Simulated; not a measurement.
Polarisabilities and homonuclear dispersion coefficients (atomic units). Calculated with a radial shooting solver on a logarithmic mesh with Libxc functionals: scalar-relativistic Kohn-Sham, LB94 model potential, spin-polarised, spherical densities, finite nucleus; open shells are filled with parallel spins first (spin-orbit coupling, left out, can overturn this in heavy ions); Fermi nuclear charge, rms radius of each element as measured or else 0.836 A^(1/3) + 0.57 fm. Response by self-consistent Sternheimer equations with the Hartree and adiabatic LDA kernel, the relativistic mass of each level held fixed and spin-orbit coupling left out. For heavy and open-shell atoms this level of theory can miss by tens of per cent. "Uncoupled" leaves out the induced potential. Quadrupole and octupole values are given only where no p, d or f shell is open.

| species | configuration | alpha1 (bohr^3) | alpha1, uncoupled | alpha2 (bohr^5) | alpha3 (bohr^7) | C6 | C8 | recommended alpha1 |
|---|---|---|---|---|---|---|---|---|
| La2+ | [Xe] 5d1 | 15.05 | 21.32 | - | - | 106.0 | - | - |
| Ca2+ | [Ar] | 3.392 | 5.338 | 7.574 | 35.48 | 11.34 | 145.4 | - |
| Ra+ | [Rn] 7s1 | 78.32 | 107.5 | 2588 | 21390 | 833.4 | 75600 | - |
| C+ | [He] 2s2 2p1 | 6.046 | 10.09 | - | - | 14.07 | - | - |
| Rn | [Rn] | 32.80 | 55.84 | 260.7 | 4476 | 396.7 | 16470 | 35 +/- 2 |
| Bi | [Hg] 6p3 | 49.07 | 73.35 | - | - | 570.2 | - | 48 +/- 4 |

Recommended values: Schwerdtfeger and Nagle, table of static dipole polarisabilities (2023 update), measured or computed.

Run times: 6 timed runs behind this took 0.18 to 4.1 s of wall time each (median 2.1 s), on one thread (processor not recorded).
